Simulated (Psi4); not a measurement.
Intended: H₃N, charge +1, doublet, at a GFN2-xTB geometry (a state made from the parent by changing its charge; the spin is typed, not shown lowest), HF/cc-pVDZ (Psi4).

Input for Psi4:
```
memory 2 GB

molecule mol {
1 2
N     0,00000000   -0.00000000    0.00000000
H     0.01502573    1.02772160   -0.01944823
H     0.88265094   -0.52673581    0.01709961
H    -0.89767667   -0.50098579    0.00234863
}

set {
  basis cc-pvdz
  reference uhf
}

energy('scf')
print_variables()
```

The log (banner, timings and long lists left out):

```
Traceback (most recent call last):
  File "psi4", line 375, in <module>
  File "<string>", line 15, in <module>
  File "site-packages/psi4/driver/molutil.py", line 285, in geometry
  File "site-packages/qcelemental/molparse/from_string.py", line 263, in from_string
  File "site-packages/qcelemental/molparse/from_string.py", line 243, in from_string
  File "site-packages/qcelemental/molparse/from_string.py", line 190, in parse_as_xyz_ish

qcelemental.exceptions.MoleculeFormatError: Unprocessable Molecule remnants under [psi4, xyz, xyz+, psi4+]:
1 2

Printing out the relevant lines from the Psithon --> Python processed input file:
    from psi4.driver.wrapper_database import database, db, DB_RGT, DB_RXN
    from psi4.driver.wrapper_autofrag import auto_fragments
    psi4_io = core.IOManager.shared_object()
    core.set_memory_bytes(2000000000)

--> mol = geometry("""
    1 2
    N     0,00000000   -0.00000000    0.00000000
    H     0.01502573    1.02772160   -0.01944823
    H     0.88265094   -0.52673581    0.01709961
    H    -0.89767667   -0.50098579    0.00234863

!------------------------------------------------------------------!
!                                                                  !
!  Unprocessable Molecule remnants under [psi4, xyz, xyz+, psi4+]: !
! 1 2                                                              !
!                                                                  !
!------------------------------------------------------------------!
```

### Question
Why isn't this the intended calculation, and what should change?

### Answer
A coordinate of atom 1 has a decimal comma. The program stops before any SCF cycle: `qcelemental.exceptions.MoleculeFormatError: Unprocessable Molecule remnants under [psi4, xyz, xyz+, psi4+]:`. Mend: use a decimal point.
```diff
 1 2
-N     0,00000000   -0.00000000    0.00000000
-H     0.01502573    1.02772160   -0.01944823
-H     0.88265094   -0.52673581    0.01709961
-H    -0.89767667   -0.50098579    0.00234863
+N     0.000000   -0.000000    0.000000
+H     0.015026    1.027722   -0.019448
+H     0.882651   -0.526736    0.017100
+H    -0.897677   -0.500986    0.002349
 }
```
The mended run converges to -55.88510 Eh.
